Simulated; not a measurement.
Species: Ta4+. Configuration: [Xe] 4f14 5d1. All-electron calculation, scalar-relativistic Kohn-Sham, SCAN, spin-unpolarised, spherical densities, finite nucleus; meta-GGA in the generalised Kohn-Sham scheme; Fermi nuclear charge, rms radius 5.3507 fm. Program: a radial shooting solver on a logarithmic mesh with Libxc functionals.

Radial electron density D(r) = 4 pi r^2 rho(r):

| r (bohr) | D(r) (e/bohr) |
|---|---|
| 0.001875 | 18.47 |
| 0.002165 | 22.58 |
| 0.002501 | 27.43 |
| 0.002888 | 33.06 |
| 0.003336 | 39.49 |
| 0.003852 | 46.70 |
| 0.004449 | 54.59 |
| 0.005097 | 62.48 |
| 0.005886 | 71.03 |
| 0.006798 | 79.36 |
| 0.007851 | 86.95 |
| 0.009067 | 93.22 |
| 0.01047 | 97.57 |
| 0.01209 | 99.58 |
| 0.01397 | 99.12 |
| 0.01613 | 96.55 |
| 0.01848 | 93.03 |
| 0.02134 | 89.60 |
| 0.02465 | 88.29 |
| 0.02846 | 90.77 |
| 0.03287 | 97.89 |
| 0.03796 | 108.9 |
| 0.04384 | 121.2 |
| 0.05063 | 130.9 |
| 0.05848 | 134.0 |
| 0.067 | 129.4 |
| 0.07737 | 118.6 |
| 0.08936 | 107.4 |
| 0.1032 | 102.4 |
| 0.1192 | 106.6 |
| 0.1376 | 116.2 |
| 0.159 | 122.1 |
| 0.1836 | 115.9 |
| 0.212 | 97.17 |
| 0.2429 | 76.49 |
| 0.2805 | 62.84 |
| 0.324 | 62.49 |
| 0.3741 | 69.69 |
| 0.4321 | 73.64 |
| 0.499 | 67.63 |
| 0.5763 | 53.70 |
| 0.6656 | 38.57 |
| 0.7686 | 27.36 |
| 0.8806 | 20.87 |
| 1.017 | 16.51 |
| 1.175 | 12.92 |
| 1.356 | 9.303 |
| 1.567 | 5.892 |
| 1.809 | 3.241 |
| 2.089 | 1.537 |
| 2.413 | 0.6336 |
| 2.787 | 0.2312 |
| 3.193 | 0.08027 |
| 3.687 | 0.02289 |
| 4.258 | 0.005386 |
| 4.918 | 0.0009768 |
| 5.68 | 0.0001274 |

D(r) has 4 maxima, at r = 0.0127, 0.0575, 0.160, 0.429 bohr, and minima at 0.0243, 0.104, 0.301 bohr, inside which lie 1.90, 11.09, 29.81 electrons.

Time and hardware: the run behind this needed 0.14 s of wall time on one thread (processor not recorded).
